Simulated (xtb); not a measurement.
xtb input (GFN2-xTB):

```bash
xtb mol.xyz --gfn 2 --sp --chrg -1 --uhf 0
```
mol.xyz:
```
4

C     -0.70135988     0.09443554     0.00755393
N      0.53274901    -0.32205473    -0.03424666
H     -0.76010881     1.24268472     0.13805788
H      1.23902506     0.44508517     0.05634518
```

End of the output:

```
         :::::::::::::::::::::::::::::::::::::::::::::::::::::
         ::                     SUMMARY                     ::
         :::::::::::::::::::::::::::::::::::::::::::::::::::::
         :: total energy              -6.117858218002 Eh    ::
         :: gradient norm              0.035273142913 Eh/a0 ::
         :: HOMO-LUMO gap              3.135062862155 eV    ::
         ::.................................................::
         :: SCC energy                -6.174798170910 Eh    ::
         :: -> isotropic ES            0.172646232936 Eh    ::
         :: -> anisotropic ES         -0.001402437639 Eh    ::
         :: -> anisotropic XC          0.007035873152 Eh    ::
         :: -> dispersion             -0.001474101184 Eh    ::
         :: repulsion energy           0.056939952908 Eh    ::
         :: add. restraining           0.000000000000 Eh    ::
         :: total charge              -1.000000000000 e     ::
         :::::::::::::::::::::::::::::::::::::::::::::::::::::

           -------------------------------------------------
          |                Property Printout                |
           -------------------------------------------------

    * Orbital Energies and Occupations

         #    Occupation            Energy/Eh            Energy/eV
      -------------------------------------------------------------
         1        2.0000           -0.3102378              -8.4420
         2        2.0000           -0.2497848              -6.7970
         3        2.0000           -0.2078279              -5.6553
         4        2.0000           -0.1242572              -3.3812
         5        2.0000           -0.0875377              -2.3820
         6        2.0000           -0.0332728              -0.9054 (HOMO)
         7                          0.0819386               2.2297 (LUMO)
         8                          0.3240877               8.8189
         9                          0.4722702              12.8511
        10                          0.7154807              19.4692
      -------------------------------------------------------------
                  HL-Gap            0.1152114 Eh            3.1351 eV
             Fermi-level            0.0243329 Eh            0.6621 eV

     #   Z          covCN         q      C6AA      α(0)
     1   6 C        1.820    -0.246    38.543    10.031
     2   7 N        1.768    -0.479    33.656     8.590
     3   1 H        0.909    -0.235    13.928     5.838
     4   1 H        0.857    -0.040     3.889     3.089

 Mol. C6AA /au·bohr⁶  :        312.993889
 Mol. C8AA /au·bohr⁸  :       6459.205076
 Mol. α(0) /au        :         27.548294

Wiberg/Mayer (AO) data.
largest (>0.10) Wiberg bond orders for each atom
Note: The following floating-point exceptions are signalling: IEEE_DENORMAL
normal termination of xtb

 ---------------------------------------------------------------------------
     #   Z sym  total        # sym  WBO       # sym  WBO       # sym  WBO
 ---------------------------------------------------------------------------
     1   6 C    2.841 --     2 N    1.894     3 H    0.919
     2   7 N    2.881 --     1 C    1.894     4 H    0.966
     3   1 H    0.945 --     1 C    0.919
     4   1 H    0.998 --     2 N    0.966
 ---------------------------------------------------------------------------

Topologies differ in total number of bonds
Writing topology from bond orders to xtbtopo.mol

molecular dipole:
                 x           y           z       tot (Debye)
 q only:        0.088      -0.339      -0.038
   full:        0.494       0.445       0.053       1.696
molecular quadrupole (traceless):
                xx          xy          yy          xz          yz          zz
 q only:       -0.858       1.599      -0.691       0.171      -0.251       1.549
  q+dip:       -1.788       1.683       0.118       0.176      -0.171       1.670
   full:       -2.228       1.617      -0.277       0.162      -0.313       2.505

           -------------------------------------------------
          | TOTAL ENERGY               -6.117858218002 Eh   |
          | GRADIENT NORM               0.035273142913 Eh/α |
          | HOMO-LUMO GAP               3.135062862155 eV   |
           -------------------------------------------------

------------------------------------------------------------------------
------------------------------------------------------------------------
 total:
 SCF:
```
